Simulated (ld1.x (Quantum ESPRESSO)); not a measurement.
Building the PAW potential for O (PBE, non-relativistic).

- Element: O
- Generator: ld1.x (Quantum ESPRESSO) 7.5
- Type: PAW
- Functional: PBE
- Relativity: non-relativistic
- Frozen core: [He]
- Valence charge: 6
- Reference configuration: 2s1 2p5
- Partial waves: 2s (bound): rcut 0.60, rcutus 0.70 bohr; 2s channel at -0.05 Ry: rcut 0.60, rcutus 0.70 bohr; 2p (bound): rcut 0.95, rcutus 1.15 bohr; 2p channel at 1.55 Ry: rcut 0.95, rcutus 1.15 bohr; 3d channel at 0.05 Ry: rcut 0.80, rcutus 1.00 bohr
- Local potential: all-electron potential smoothed inside 0.85 bohr (lloc = -1)
- Core correction: a·sin(br)/r model core inside 0.60 bohr
- Augmentation charge: PSQ, inside the norm-conserving radii

All-electron outer shells of the reference configuration (PBE, non-relativistic, ld1.x):

```csv
shell,level (eV),outermost node (bohr),outermost maximum (bohr)
2s,-24.37,0.28,0.87
2p,-9.45,–,0.82
```

Task: Estimate the cutoffs (Ry, on a coarse ladder) from which the occupation-weighted sum of valence levels, in a spherical-Bessel basis at the reference potential, stays within 10 and 1 mRy of its value at 400 Ry.

Result: 60 Ry and 100 Ry.

Task: What does a ghost test show?

Result: No extra level below or beside the all-electron valence levels (s, p, d, f tested).

Task: Is the overlap operator S = 1 + Σ q|β⟩⟨β| positive definite (Bessel basis up to 400 Ry)?

Result: Yes: its lowest eigenvalue is 0.57 (d channel).

Task: Which valence shell sets the plane-wave cutoff?

Result: 2s: its level needs 90 Ry to come within 1 mRy, against 55 Ry for 2p.

Task: Tests: 2s2 2p4; 2s2 2p3; 2s2 2p2; 2s2 2p0; 2s2 2p3.5; 2s1 2p4; 2s2 2p4.3. Which has the largest error in its energy relative to the reference configuration, and how large is it?

Result: 2s2 2p0, with -21 meV (all-electron minus pseudo) on +165.91 eV.

Run time: the run behind this took 1.3 s of wall time on one thread (processor not recorded).
